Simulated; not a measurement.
Gas-phase electronic energies from the program, PBE0-D4/def2-TZVP geometries. CCSD(T)/CBS adds triple-zeta CCSD(T) − MP2 to the extrapolated MP2 energy (def2 sets, frozen cores). DFT in def2-TZVPP. B3LYP here is the variant with VWN-RPA as its local correlation; programs differ in this. Each species was taken in one conformer, which may not be the lowest.

Reaction (formal exchange of groups at the Si–C bond): `OC(O)C[SiH3]` + `[CH3][Al]([OH])[OH]` → `[OH][Al]([OH])[SiH3]` + `CCC(O)O`

**Question.** Is it downhill or uphill in electronic energy at CCSD(T)/CBS, and by how much? (Best estimate.)

**Answer.** Computed: Uphill: ΔE = +7.3 kcal/mol.

**Question.** What do these levels give: r2SCAN-D4, PBE0-D4, ωB97X-V, ωB97M-V, PBE0, B3LYP, SCS-MP2/def2-TZVPP, CCSD/def2-TZVPP, CCSD(T)/def2-TZVPP, HF/def2-QZVPP, MP2/def2-QZVPP, MP2/CBS(def2)? (An estimate is asked.)

**Answer.** The program gave: r2SCAN-D4 7.6, PBE0-D4 5.5, ωB97X-V 6.5, ωB97M-V 9.2, PBE0 5.0, B3LYP 6.2, SCS-MP2/def2-TZVPP 7.9, CCSD/def2-TZVPP 6.5, CCSD(T)/def2-TZVPP 6.8, HF/def2-QZVPP 5.5, MP2/def2-QZVPP 9.3, MP2/CBS(def2) 9.5 kcal/mol.

Largest T1 diagnostic among the species: 0.013.

In def2-TZVPP, CCSD(T) changes the Hartree–Fock value by +1.4 kcal/mol (the triples alone add +0.3 kcal/mol) and MP2 changes it by +3.6 kcal/mol. The D4 term adds +1.0 kcal/mol with B3LYP and +0.5 kcal/mol with PBE0; it sums over pairs of atoms, weighted by their polarisabilities, and B3LYP, whose exchange is more repulsive, gets the larger term.

Wall-clock times of runs on species here (9 to 13 atoms): PBE0-D4/def2-TZVPP single point (4 runs), 1.5 to 5.5 s each; B97M-V/def2-TZVPP single point (3 runs), 5.5 to 12 s each; PBE0-D4/def2-TZVP relaxation (4 runs), 9 to 31 s each; CCSD(T)/def2-TZVPP single point (4 runs), 37 s to 4.7 min each. They ran on 2 to 4 threads of Arm Neoverse V1 (where recorded). Some hosts were shared, so the times are rough. The program was a development build.
